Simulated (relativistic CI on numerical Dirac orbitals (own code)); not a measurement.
# Calculated levels, Ds92+

Calculated at this level of theory: Dirac-Coulomb-Breit CI, KLI orbitals optimised for each configuration, QED by a radiative potential, unscaled Slater integrals (own radial code, finite nucleus).

Configurations in the expansion (outside the closed core [Ne]): 3s2 3p6, 3s2 3p5 3d, 3s 3p6 3d, 3s2 3p5 4s, 3s2 3p5 4p, 3s2 3p5 4d, 3s2 3p5 4f, 3s 3p6 4s, 3s 3p6 4p, 3p6 3d 4p, 3s2 3p5 5s, 3s 3p6 4d, 3s 3p6 4f, 3s2 3p5 5p, 3s2 3p5 5d, 3s2 3p5 5f, 3s2 3p5 5g, 3s2 3p5 6s, 3s2 3p5 6p, 3s 3p6 5s, 3s2 3p5 6d, 3s 3p6 5p, 3p6 3d2, 3p5 3d3, 3p5 3d2 4s, 3p5 3d2 4p, 3p5 3d2 4d, 3p5 3d2 4f, 3p6 3d 4s, 3p5 3d 4s2, 3p5 3d 4s 4p, 3p5 3d 4s 4d, 3p5 3d 4s 4f. Double excitations out of closed p, d and f shells are left out; levels of such configurations are missing from the list, as are those of other unlisted configurations, and high levels can miss mixing partners. These lack a partner that the ground configuration has and come out too high: 3s2 3p5 5s, 3s2 3p5 5p, 3s2 3p5 5d, 3s2 3p5 5f, 3s2 3p5 5g.

```csv
No.,Configuration,Term,J,E (eV),%,Landé g,Lifetime (s)
1,3s2 3p6,1S,0,0.00,100,,
2,3s2 3p5 3d,3P°,0,402.93,100,,
3,3s2 3p5 3d,3P°,1,423.98,58,1.072,2.39e-11
4,3s2 3p5 3d,3F°,3,424.80,54,1.035,1.19e-01
5,3s2 3p5 3d,3D°,2,433.43,53,1.036,1.47e-04
6,3s2 3p5 3d,3F°,4,899.70,100,1.219,1.69e-09
7,3s2 3p5 3d,1D°,2,910.38,47,1.180,1.57e-09
8,3s2 3p5 3d,3D°,3,928.13,71,1.207,1.50e-09
9,3s2 3p5 3d,1P°,1,976.75,60,1.033,1.26e-13
10,3s2 3p5 3d,3F°,2,3054.38,74,0.730,5.79e-12
11,3s2 3p5 3d,3D°,1,3120.57,49,0.806,7.21e-15
12,3s 3p6 3d,3D,1,3471.78,100,0.470,4.30e-15
13,3s 3p6 3d,3D,2,3484.98,64,1.069,4.24e-15
14,3s2 3p5 3d,3P°,2,3546.71,47,1.260,5.71e-12
15,3s2 3p5 3d,3F°,3,3554.40,44,1.078,5.71e-12
16,3s 3p6 3d,3D,3,3958.15,100,1.301,4.27e-15
17,3s 3p6 3d,1D,2,3984.11,64,1.034,4.28e-15
18,3s2 3p5 4s,3P°,2,5543.73,100,1.470,1.19e-12
19,3s2 3p5 4s,1P°,1,5551.08,67,1.132,3.71e-15
20,3s2 3p5 4p,3P,1,5702.91,50,1.471,6.47e-15
21,3s2 3p5 4p,3D,2,5705.01,50,1.135,6.47e-15
22,3s2 3p5 4p,3D,3,6732.21,100,1.309,1.10e-14
23,3s2 3p5 4p,1P,1,6732.30,56,1.305,1.11e-14
24,3s2 3p5 4p,3P,2,6742.70,67,1.309,1.07e-14
25,3s2 3p5 4p,1S,0,6779.08,65,,1.18e-14
26,3s2 3p5 4d,3P°,0,6918.54,100,,3.90e-14
27,3s2 3p5 4d,3P°,1,6926.73,56,1.064,6.79e-15
28,3s2 3p5 4d,3F°,3,6927.01,53,1.040,3.80e-14
29,3s2 3p5 4d,3D°,2,6934.00,54,1.045,3.72e-14
30,3p6 3d2,3F,2,6971.20,69,0.759,
31,3p6 3d2,3P,0,7015.74,63,,
32,3s2 3p5 4d,3F°,4,7121.76,100,1.228,4.85e-13
33,3s2 3p5 4d,1D°,2,7126.53,47,1.191,4.73e-13
34,3s2 3p5 4d,1P°,1,7126.75,61,1.076,8.54e-16
35,3s2 3p5 4d,3D°,3,7132.49,71,1.219,4.74e-13
36,3s2 3p5 4f,3D,1,7264.80,100,0.496,7.67e-16
37,3s2 3p5 4f,3G,4,7274.66,54,1.014,7.93e-16
38,3s2 3p5 4f,3D,2,7278.70,51,0.918,7.78e-16
39,3s2 3p5 4f,3F,3,7283.81,51,0.978,7.87e-16
40,3s2 3p5 4f,3G,5,7347.88,100,1.180,8.46e-16
41,3s2 3p5 4f,1F,3,7357.18,44,1.125,8.32e-16
42,3s2 3p5 4f,3F,4,7365.00,71,1.161,8.44e-16
43,3s2 3p5 4f,1D,2,7370.67,63,1.004,8.46e-16
44,3p5 3d3,3D°,2,7380.44,28,1.045,
45,3p5 3d3,3P°,1,7393.95,25,1.024,
46,3p5 3d3,3F°,3,7395.83,26,1.033,
47,3p5 3d3,3P°,0,7397.45,53,,
48,3p6 3d2,3F,3,7451.84,100,1.053,
49,3p6 3d2,3P,2,7469.92,50,1.140,
50,3p6 3d2,1G,4,7474.02,78,1.024,
51,3p6 3d2,3P,1,7480.95,100,1.473,
52,3p5 3d3,5F°,3,7844.04,37,1.224,
53,3p5 3d3,5G°,4,7852.40,33,1.155,
54,3p5 3d3,3P°,2,7856.42,22,1.328,
55,3p5 3d3,3H°,6,7860.46,41,1.074,
56,3p5 3d3,3G°,5,7863.50,35,1.104,
57,3p5 3d3,5D°,2,7864.10,38,1.214,
58,3p5 3d3,5D°,1,7865.14,38,0.979,
59,3p5 3d3,3H°,4,7867.69,26,1.016,
60,3p5 3d3,3G°,3,7867.82,42,1.035,
61,3p5 3d3,5D°,0,7869.03,42,,
62,3p5 3d3,3G°,4,7877.82,38,1.069,
63,3p5 3d3,3D°,2,7882.87,33,1.188,
64,3p5 3d3,3S°,1,7885.31,31,1.614,
65,3p5 3d3,3G°,3,7886.48,27,1.092,
66,3p5 3d3,1H°,5,7889.27,33,1.038,
67,3p5 3d3,3F°,4,7916.18,49,1.183,
68,3p5 3d3,3P°,2,7923.77,25,1.117,
69,3p5 3d3,3G°,3,7934.86,51,0.888,
70,3p5 3d3,3D°,1,7935.37,48,0.683,
```

Energies count from the lowest computed level; ° marks odd parity; lifetimes are radiative, by E1, M1, E2, M2, E3 decay to levels of this space only; some are left blank where a channel outside the calculation adds to the decay or the decay crosses a small, uncertain gap.

The mean weight of the leading LS term, summed over parents, in these 70 levels is 58 %, and that of the leading jj configuration (from the same eigenvectors) 100 %, so jj coupling describes them better and the LS labels are nominal.

At this charge energies of transitions that change n are usually good to better than 1 %, and those within a shell (Δn = 0) to a few per cent.

LS names give the leading component of a level, which can be under half, so a name can repeat, a term be missing and a line seem to break the LS rules.

Run time: the calculation behind this took 5 s (wall time) on one thread of Arm Neoverse V1. The host was shared with other jobs.
